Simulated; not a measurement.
`F[CH2][GeH]1[CH2][O]1` and `[F][GeH]1[CH2][O]1` differ in one atom or group.

PBE0-D4/def2-TZVP geometries, multiplicity 1. Each molecule was computed in one conformer, which needn't be the lowest.

Scalar relativity is left out up to krypton.

| property | `F[CH2][GeH]1[CH2][O]1` |
| --- | --- |
| zero-point energy (PBE0-D4/def2-TZVP) / kJ/mol | 177.5 |
| HOMO–LUMO gap (B3LYP/def2-TZVPP) / eV | 5.99 |
| LUMO energy (PBE/def2-TZVPP) / eV | -1.61 |
| size of the dipole moment (B3LYP/def2-TZVPP) / D | 0.74 |
| LUMO energy (B3LYP/def2-TZVPP) / eV | -1.03 |
| size of the dipole moment (ωB97M-V/def2-TZVPP) / D | 0.82 |

**Question.** What does the change do to each property? (Estimate.)

**Answer.** Computed: 
| property | `[F][GeH]1[CH2][O]1` | shift |
| --- | --- | --- |
| zero-point energy (PBE0-D4/def2-TZVP) / kJ/mol | 105.3 | -72.2 |
| HOMO–LUMO gap (B3LYP/def2-TZVPP) / eV | 6.16 | 0.17 |
| LUMO energy (PBE/def2-TZVPP) / eV | -1.85 | -0.24 |
| size of the dipole moment (B3LYP/def2-TZVPP) / D | 2.72 | 1.98 |
| LUMO energy (B3LYP/def2-TZVPP) / eV | -1.27 | -0.24 |
| size of the dipole moment (ωB97M-V/def2-TZVPP) / D | 2.76 | 1.94 |

With PBE0 the HOMO falls by 0.41 eV and the LUMO falls by 0.19 eV, so the gap widens by about 0.22 eV. PBE moves the HOMO by -0.32 eV and ωB97M-V by -0.43 eV. The zero-point energy changes by -72.2 kJ/mol with -9 modes. Dipoles are sizes alone; their direction can turn.

B3LYP here is the variant with VWN-RPA as its local correlation; programs differ in this.

Positive LUMOs are unbound, so they and the gaps depend on the basis.

Wall times of runs on species here (7 to 10 atoms): PBE0-D4/def2-TZVPP single point (2 runs), 2.6 to 3.1 s each; B97M-V/def2-TZVPP single point (2 runs), 8.5 to 9.5 s each; wB97M-V/def2-TZVPP single point (2 runs), 10 to 11 s each; PBE0-D4/def2-TZVP relaxation (2 runs), 32 to 41 s each; PBE0-D4/def2-TZVP vibrational analysis (2 runs), 1.8 to 2.2 min each. They ran on 2 to 4 threads of Arm Neoverse V1 or Arm Neoverse V2. The hosts were shared with other jobs. The program was a development build.
